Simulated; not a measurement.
These are PBE0-D3(BJ)/def2-TZVP run with values and carry that method's errors. In this run the bonds changed from the drawn structure C=C[C][SiH3]. No frequencies were computed at this level; a stability line speaks of the orbitals, not of the geometry.

Input:
```yaml
crystal:
  periodic: [false, false, false]
  atoms:
    - { symbol: C, position_ang: [-2.184353, -0.330934, -0.149268] }
    - { symbol: C, position_ang: [-0.967229, 0.170796, -0.30284] }
    - { symbol: C, position_ang: [0.323046, 0.070367, -0.680274] }
    - { symbol: Si, position_ang: [1.908315, -0.003743, 0.267395] }
    - { symbol: H, position_ang: [-3.042035, 0.284624, 0.04676] }
    - { symbol: H, position_ang: [-2.337717, -1.393023, -0.200236] }
    - { symbol: H, position_ang: [-0.7595, 1.279447, -0.277042] }
    - { symbol: H, position_ang: [2.511955, -1.21259, -0.293868] }
    - { symbol: H, position_ang: [1.931718, -0.076887, 1.734318] }
    - { symbol: H, position_ang: [2.615803, 1.211941, -0.144946] }
basis:
  gaussian: { orbitals: def2-tzvp }
hamiltonian:
  xc: pbe0
  dispersion: d3bj
relax:
  max_steps: 150
```

Output:

```
[...]
these checks for a lower state are left out or cut short: starts, cluster_reference, orbital_swaps, neighbouring_geometries, increment
1072 factors; their error is unknown
mean field -11078.50580882 eV, -407.1275791933 hartree, gradient 7.5e-6 eV, S^2 0.000000; 0 other end points of the search recorded, 0 dependent functions left out
reference -11078.50584155 eV, -407.1275803960 hartree; 19, 19 occupied and 147, 147 virtual orbitals, 1072 factors
relax step  14: F+E_penalty+E_count = -11078.67622428 eV  Δ(F+E_penalty+E_count) = +7.113e-2 eV  max|allowed force component| = 8.482e-1 eV/Å  Δτ_max = 0.2000 Å  (37 SCF iters, rejected (line search))
these checks for a lower state are left out or cut short: starts, cluster_reference, orbital_swaps, neighbouring_geometries, increment
1072 factors; their error is unknown
mean field -11078.60720981 eV, -407.1313056108 hartree, gradient 1.1e-5 eV, S^2 0.000000; 0 other end points of the search recorded, 0 dependent functions left out
reference -11078.60724261 eV, -407.1313068161 hartree; 19, 19 occupied and 147, 147 virtual orbitals, 1072 factors
relax step  15: F+E_penalty+E_count = -11078.77471550 eV  Δ(F+E_penalty+E_count) = -2.736e-2 eV  max|allowed force component| = 9.849e-2 eV/Å  Δτ_max = 0.0995 Å  (32 SCF iters, accepted)
these checks for a lower state are left out or cut short: starts, cluster_reference, orbital_swaps, neighbouring_geometries, increment
1072 factors; their error is unknown
mean field evaluation 128: about -11078.6171 eV, gradient 3.2e-4 eV
mean field -11078.61705666 eV, -407.1316674758 hartree, gradient 1.4e-5 eV, S^2 0.000000; 0 other end points of the search recorded, 0 dependent functions left out
reference -11078.61708944 eV, -407.1316686807 hartree; 19, 19 occupied and 147, 147 virtual orbitals, 1072 factors
relax step  16: F+E_penalty+E_count = -11078.78509574 eV  Δ(F+E_penalty+E_count) = -1.038e-2 eV  max|allowed force component| = 1.021e-1 eV/Å  Δτ_max = 0.1000 Å  (31 SCF iters, accepted)
these checks for a lower state are left out or cut short: starts, cluster_reference, orbital_swaps, neighbouring_geometries, increment
1072 factors; their error is unknown
mean field -11078.61643471 eV, -407.1316446198 hartree, gradient 1.6e-5 eV, S^2 0.000000; 0 other end points of the search recorded, 0 dependent functions left out
reference -11078.61646773 eV, -407.1316458330 hartree; 19, 19 occupied and 147, 147 virtual orbitals, 1072 factors
relax step  17: F+E_penalty+E_count = -11078.78489839 eV  Δ(F+E_penalty+E_count) = +1.974e-4 eV  max|allowed force component| = 3.034e-1 eV/Å  Δτ_max = 0.1452 Å  (31 SCF iters, rejected (line search))
these checks for a lower state are left out or cut short: starts, cluster_reference, orbital_swaps, neighbouring_geometries, increment
1072 factors; their error is unknown
mean field -11078.62236773 eV, -407.1318626542 hartree, gradient 8.5e-6 eV, S^2 0.000000; 0 other end points of the search recorded, 0 dependent functions left out
reference -11078.62240061 eV, -407.1318638626 hartree; 19, 19 occupied and 147, 147 virtual orbitals, 1072 factors
relax step  18: F+E_penalty+E_count = -11078.79055910 eV  Δ(F+E_penalty+E_count) = -5.463e-3 eV  max|allowed force component| = 6.552e-2 eV/Å  Δτ_max = 0.0726 Å  (31 SCF iters, accepted)
these checks for a lower state are left out or cut short: starts, cluster_reference, orbital_swaps, neighbouring_geometries, increment
1072 factors; their error is unknown
mean field -11078.62626570 eV, -407.1320059018 hartree, gradient 8.8e-6 eV, S^2 0.000000; 0 other end points of the search recorded, 0 dependent functions left out
reference -11078.62629866 eV, -407.1320071132 hartree; 19, 19 occupied and 147, 147 virtual orbitals, 1072 factors
relax step  19: F+E_penalty+E_count = -11078.79455187 eV  Δ(F+E_penalty+E_count) = -3.993e-3 eV  max|allowed force component| = 6.238e-2 eV/Å  Δτ_max = 0.0731 Å  (31 SCF iters, accepted)
these checks for a lower state are left out or cut short: starts, cluster_reference, orbital_swaps, neighbouring_geometries, increment
1072 factors; their error is unknown
mean field -11078.62081774 eV, -407.1318056932 hartree, gradient 1.2e-5 eV, S^2 0.000000; 0 other end points of the search recorded, 0 dependent functions left out
reference -11078.62085070 eV, -407.1318069044 hartree; 19, 19 occupied and 147, 147 virtual orbitals, 1072 factors
relax step  20: F+E_penalty+E_count = -11078.78918920 eV  Δ(F+E_penalty+E_count) = +5.363e-3 eV  max|allowed force component| = 2.217e-1 eV/Å  Δτ_max = 0.1097 Å  (31 SCF iters, rejected (line search))
these checks for a lower state are left out or cut short: starts, cluster_reference, orbital_swaps, neighbouring_geometries, increment
1072 factors; their error is unknown
mean field evaluation 160: about -11078.5788 eV, gradient 2.6e0 eV
mean field -11078.62891842 eV, -407.1321033876 hartree, gradient 7.9e-6 eV, S^2 0.000000; 0 other end points of the search recorded, 0 dependent functions left out
reference -11078.62895137 eV, -407.1321045986 hartree; 19, 19 occupied and 147, 147 virtual orbitals, 1072 factors
relax step  21: F+E_penalty+E_count = -11078.79715120 eV  Δ(F+E_penalty+E_count) = -2.599e-3 eV  max|allowed force component| = 9.534e-2 eV/Å  Δτ_max = 0.0549 Å  (31 SCF iters, accepted)
these checks for a lower state are left out or cut short: starts, cluster_reference, orbital_swaps, neighbouring_geometries, increment
1072 factors; their error is unknown
mean field -11078.63107796 eV, -407.1321827490 hartree, gradient 7.9e-6 eV, S^2 0.000000; 0 other end points of the search recorded, 0 dependent functions left out
reference -11078.63111088 eV, -407.1321839591 hartree; 19, 19 occupied and 147, 147 virtual orbitals, 1072 factors
relax step  22: F+E_penalty+E_count = -11078.79937507 eV  Δ(F+E_penalty+E_count) = -2.224e-3 eV  max|allowed force component| = 1.116e-1 eV/Å  Δτ_max = 0.0547 Å  (30 SCF iters, accepted)
these checks for a lower state are left out or cut short: starts, cluster_reference, orbital_swaps, neighbouring_geometries, increment
1072 factors; their error is unknown
mean field -11078.63259701 eV, -407.1322385731 hartree, gradient 8.0e-6 eV, S^2 0.000000; 0 other end points of the search recorded, 0 dependent functions left out
reference -11078.63262991 eV, -407.1322397822 hartree; 19, 19 occupied and 147, 147 virtual orbitals, 1072 factors
relax step  23: F+E_penalty+E_count = -11078.80092351 eV  Δ(F+E_penalty+E_count) = -1.548e-3 eV  max|allowed force component| = 1.640e-1 eV/Å  Δτ_max = 0.0775 Å  (30 SCF iters, accepted)
these checks for a lower state are left out or cut short: starts, cluster_reference, orbital_swaps, neighbouring_geometries, increment
1072 factors; their error is unknown
mean field -11078.63207708 eV, -407.1322194662 hartree, gradient 8.4e-6 eV, S^2 0.000000; 0 other end points of the search recorded, 0 dependent functions left out
reference -11078.63211006 eV, -407.1322206780 hartree; 19, 19 occupied and 147, 147 virtual orbitals, 1072 factors
relax step  24: F+E_penalty+E_count = -11078.80041807 eV  Δ(F+E_penalty+E_count) = +5.054e-4 eV  max|allowed force component| = 1.706e-1 eV/Å  Δτ_max = 0.0590 Å  (31 SCF iters, rejected (line search))
these checks for a lower state are left out or cut short: starts, cluster_reference, orbital_swaps, neighbouring_geometries, increment
1072 factors; their error is unknown
mean field evaluation 192: about -11078.6358 eV, gradient 4.6e-3 eV
mean field -11078.63579458 eV, -407.1323560817 hartree, gradient 7.6e-6 eV, S^2 0.000000; 0 other end points of the search recorded, 0 dependent functions left out
reference -11078.63582746 eV, -407.1323572900 hartree; 19, 19 occupied and 147, 147 virtual orbitals, 1072 factors
relax step  25: F+E_penalty+E_count = -11078.80422938 eV  Δ(F+E_penalty+E_count) = -3.306e-3 eV  max|allowed force component| = 1.013e-1 eV/Å  Δτ_max = 0.0295 Å  (32 SCF iters, accepted)
these checks for a lower state are left out or cut short: starts, cluster_reference, orbital_swaps, neighbouring_geometries, increment
1072 factors; their error is unknown
mean field -11078.63731881 eV, -407.1324120960 hartree, gradient 7.7e-6 eV, S^2 0.000000; 0 other end points of the search recorded, 0 dependent functions left out
reference -11078.63735171 eV, -407.1324133052 hartree; 19, 19 occupied and 147, 147 virtual orbitals, 1072 factors
relax step  26: F+E_penalty+E_count = -11078.80578435 eV  Δ(F+E_penalty+E_count) = -1.555e-3 eV  max|allowed force component| = 3.743e-2 eV/Å  Δτ_max = 0.0444 Å  (31 SCF iters, accepted)
these checks for a lower state are left out or cut short: starts, cluster_reference, orbital_swaps, neighbouring_geometries, increment
1072 factors; their error is unknown
mean field -11078.63805137 eV, -407.1324390174 hartree, gradient 7.9e-6 eV, S^2 0.000000; 0 other end points of the search recorded, 0 dependent functions left out
reference -11078.63808434 eV, -407.1324402287 hartree; 19, 19 occupied and 147, 147 virtual orbitals, 1072 factors
relax step  27: F+E_penalty+E_count = -11078.80652136 eV  Δ(F+E_penalty+E_count) = -7.370e-4 eV  max|allowed force component| = 4.909e-2 eV/Å  Δτ_max = 0.0596 Å  (31 SCF iters, accepted)
these checks for a lower state are left out or cut short: starts, cluster_reference, orbital_swaps, neighbouring_geometries, increment
1072 factors; their error is unknown
mean field -11078.63816916 eV, -407.1324433459 hartree, gradient 7.6e-6 eV, S^2 0.000000; 0 other end points of the search recorded, 0 dependent functions left out
reference -11078.63820213 eV, -407.1324445575 hartree; 19, 19 occupied and 147, 147 virtual orbitals, 1072 factors
relax step  28: F+E_penalty+E_count = -11078.80663264 eV  Δ(F+E_penalty+E_count) = -1.113e-4 eV  max|allowed force component| = 6.213e-2 eV/Å  Δτ_max = 0.0318 Å  (32 SCF iters, accepted)
these checks for a lower state are left out or cut short: starts, cluster_reference, orbital_swaps, neighbouring_geometries, increment
1072 factors; their error is unknown
mean field -11078.63821013 eV, -407.1324448516 hartree, gradient 7.6e-6 eV, S^2 0.000000; 0 other end points of the search recorded, 0 dependent functions left out
reference -11078.63824310 eV, -407.1324460631 hartree; 19, 19 occupied and 147, 147 virtual orbitals, 1072 factors
relax step  29: F+E_penalty+E_count = -11078.80666033 eV  Δ(F+E_penalty+E_count) = -2.768e-5 eV  max|allowed force component| = 3.384e-2 eV/Å  Δτ_max = 0.0312 Å  (32 SCF iters, accepted)
these checks for a lower state are left out or cut short: starts, cluster_reference, orbital_swaps, neighbouring_geometries, increment
1072 factors; their error is unknown
mean field evaluation 224: about -11078.6046 eV, gradient 3.0e-3 eV
mean field -11078.63835842 eV, -407.1324503010 hartree, gradient 7.5e-6 eV, S^2 0.000000; 0 other end points of the search recorded, 0 dependent functions left out
reference -11078.63839139 eV, -407.1324515127 hartree; 19, 19 occupied and 147, 147 virtual orbitals, 1072 factors
relax step  30: F+E_penalty+E_count = -11078.80681254 eV  Δ(F+E_penalty+E_count) = -1.522e-4 eV  max|allowed force component| = 2.153e-2 eV/Å  Δτ_max = 0.0206 Å  (32 SCF iters, accepted)
these checks for a lower state are left out or cut short: starts, cluster_reference, orbital_swaps, neighbouring_geometries, increment
1072 factors; their error is unknown
mean field -11078.63836917 eV, -407.1324506962 hartree, gradient 7.5e-6 eV, S^2 0.000000; 0 other end points of the search recorded, 0 dependent functions left out
reference -11078.63840214 eV, -407.1324519079 hartree; 19, 19 occupied and 147, 147 virtual orbitals, 1072 factors
relax step  31: F+E_penalty+E_count = -11078.80682504 eV  Δ(F+E_penalty+E_count) = -1.250e-5 eV  max|allowed force component| = 1.346e-2 eV/Å  Δτ_max = 0.0013 Å  (32 SCF iters, accepted)
these checks for a lower state are left out or cut short: starts, cluster_reference, orbital_swaps, neighbouring_geometries, increment
1072 factors; their error is unknown
mean field -11078.63838228 eV, -407.1324511779 hartree, gradient 7.5e-6 eV, S^2 0.000000; 0 other end points of the search recorded, 0 dependent functions left out
reference -11078.63841525 eV, -407.1324523897 hartree; 19, 19 occupied and 147, 147 virtual orbitals, 1072 factors
relax step  32: F+E_penalty+E_count = -11078.80683565 eV  Δ(F+E_penalty+E_count) = -1.061e-5 eV  max|allowed force component| = 4.172e-3 eV/Å  Δτ_max = 0.0011 Å  (34 SCF iters, accepted)
1072 factors; their error is unknown
mean field evaluation 256: about -11078.6046 eV, gradient 8.1e-2 eV
mean field -11078.63838228 eV, -407.1324511779 hartree, gradient 7.5e-6 eV, S^2 0.000000; 1 other end points of the search recorded, 0 dependent functions left out
reference -11078.63841525 eV, -407.1324523897 hartree; 19, 19 occupied and 147, 147 virtual orbitals, 1072 factors
Total energy: -11078.80686863 eV, -407.1386429370 hartree
Atom 0 at    -2.158153    -0.370200     0.152536 Å, force     0.000366    -0.000197     0.000328 eV/Å
Atom 1 at    -1.006530     0.024272    -0.304119 Å, force    -0.001376     0.000860    -0.001230 eV/Å
Atom 2 at     0.163681     0.403901    -0.727539 Å, force     0.004172    -0.000228     0.001560 eV/Å
Atom 3 at     1.703570     0.088067     0.268365 Å, force    -0.001834    -0.000139     0.000298 eV/Å
Atom 4 at    -2.764597     0.278482     0.775188 Å, force    -0.000258    -0.000842    -0.000237 eV/Å
Atom 5 at    -2.545092    -1.355656    -0.082845 Å, force    -0.000463     0.000468     0.000565 eV/Å
Atom 6 at     0.231250     0.916392    -1.686138 Å, force    -0.000627    -0.000329    -0.000071 eV/Å
Atom 7 at     2.661436    -0.741611    -0.511039 Å, force    -0.000051     0.000050    -0.000464 eV/Å
Atom 8 at     1.334987    -0.616209     1.520731 Å, force     0.000115     0.000076    -0.000519 eV/Å
Atom 9 at     2.379452     1.372561     0.594858 Å, force    -0.000043     0.000279    -0.000231 eV/Å
Dipole moment:    -0.107331     0.009546    -0.045653 e Å
```

Cost: roughly 2.4 core-minutes.
